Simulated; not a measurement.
The gradient vanishes at this geometry of Mo(O)2(OH) (point group Cs).

```xyz
5

Mo     0.2886     0.4992     0.3923
O      1.8887     0.4878    -0.1865
O     -0.5225     1.8784    -0.1869
O     -0.6474    -1.1244     0.3173
H     -1.0074    -1.7409    -0.3363
```
Charge 0, spin multiplicity 2.

Q: A frequency calculation with PBE/def2-TZVP with def2 ECPs, unrestricted follows. What does it show?

A: First-order saddle, 242i cm⁻¹. Harmonic wavenumbers (cm⁻¹): 242i, 170, 220, 332, 522, 731, 967, 994, 3781. The lowest imaginary mode moves mainly H5. Stepping along it and relaxing lowers the energy by 0.76 kcal/mol: the bonds are kept, in a shape that is pyramidal, angles summing to 346° (that point against this one: sorted bond angles differing by up to 12°; H–O–Mo–O torsions 0/137° against 66/67°), and the point group is then C1 (minimum). At the final point <S²> = 0.75. Spin–orbit coupling is left out, which matters for heavy atoms. The multiplicity was held at 2; other spin states were not compared, and one may lie lower.
